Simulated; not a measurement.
The numbers below are computed, except where a source is named.
Kinetic energies: the exact non-interacting value of the Kohn-Sham orbitals and orbital-free approximations, as 100 (|E| - |E exact|)/|E exact|, negative where the magnitude is too small. Species: Ra2+ [Rn]; H 1s1; Cd [Kr] 4d10 5s2; Mo [Kr] 4d5 5s1. Level of theory: non-relativistic Kohn-Sham, exchange-only B88, spin-polarised, spherical densities, point nucleus (a radial shooting solver on a logarithmic mesh with Libxc functionals). Every spin shell is full or empty, so the densities are truly spherical. Functionals are evaluated on that one density, not self-consistently.

functional	Ra2+	H	Cd	Mo
exact (hartree)	23093.9	0.497914	5465.19	3975.61
Thomas-Fermi	-4.46	-9.18	-5.35	-5.57
von Weizsacker	-65.72	0.00	-57.89	-55.96
TF + vW	+29.82	+90.82	+36.76	+38.46
TF + vW/9	-0.65	+1.93	-0.67	-0.68
TF + vW/5	+2.39	+10.82	+3.07	+3.23
APBEK	+0.06	+1.39	+0.13	+0.14
PG1	+11.96	+53.98	+15.32	+16.18
Ernzerhof	-0.45	+5.55	-0.39	-0.37

Timing: 4 timed runs behind this needed 0.06 to 0.25 s of wall time each, on one thread (processor not recorded).
